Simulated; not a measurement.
The gradient vanishes at this geometry of C2H6F2Si2 (point group C1).

```xyz
12

C     -1.4228    -0.2894    -0.6262
C     -0.0613    -0.1544     0.0262
Si     0.5824    -1.4498     0.9124
Si     0.8723     1.4115    -0.0996
F      1.9950    -1.4430     1.6331
F      1.3170     1.7046    -1.6166
H     -2.1055     0.4901    -0.2734
H     -1.9018    -1.2529    -0.4261
H     -1.3484    -0.1869    -1.7127
H     -0.0584    -2.7538     1.1671
H      2.1039     1.3533     0.7252
H      0.0277     2.5708     0.2907
```
Charge 0, spin multiplicity 1.

Problem. A frequency calculation with PBE0/def2-TZVP, restricted follows. What does it show?

Solution. Minimum. Harmonic wavenumbers (cm⁻¹): 62, 122, 127, 162, 202, 217 (the lowest ones). Another start of this set ends 12.1 kcal/mol lower at this level (C=[Si](C)[SiH](F)F; C1).
